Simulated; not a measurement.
Consider the redistribution: `C[Si](F)(Cl)C#N` + `C[N](C)[Ga]([OH])[F]` → `C[Si](F)(F)C#N` + `C[N](C)[Ga]([OH])[Cl]`.

Calculated with an electronic-structure code (gas phase, PBE0-D4/def2-TZVP geometries, no zero-point term in ΔE). CCSD(T)/CBS is the MP2 limit (def2-TZVPP, def2-QZVPP) plus CCSD(T) − MP2 in def2-TZVPP, frozen cores. Functionals use def2-TZVPP. For Ga outer-core shells are correlated without core-valence functions, which leaves a few kJ/mol of doubt a bond. Scalar relativity is left out up to krypton. Each species was taken in one conformer, which may not be the lowest.

```csv
level,ΔE (kJ/mol)
ωB97M-V,-84.6
SCS-MP2/def2-TZVPP,-84.5
```

Task: What does CCSD(T)/CBS give? (An estimate is asked.)

Result: The calculation gave: -88.0 kJ/mol. The listed levels differ from it by 3.4, 3.5 kJ/mol.

Largest T1 diagnostic among the species: 0.013.

From PBE to PBE0 (25 % exact exchange), in def2-TZVPP and without D4, ΔE moves by −5.8 kJ/mol. In def2-TZVPP, CCSD(T) changes the Hartree–Fock value by +10.4 kJ/mol (the triples alone add +1.7 kJ/mol) and MP2 changes it by +13.3 kJ/mol.

CCSD(T)/CBS has its own doubt, a few kJ/mol and more with outer-core shells, so smaller differences from it don't rank the levels.

Wall-clock times of runs on species here: PBE0-D4/def2-TZVP vibrational analysis (2 runs), 95 s to 1.8 min each. They ran on 2 to 4 threads of AMD EPYC 7R13 or Arm Neoverse V2, plus one NVIDIA H100 GPU for one of the runs. Shared hosts and GPUs; development build.
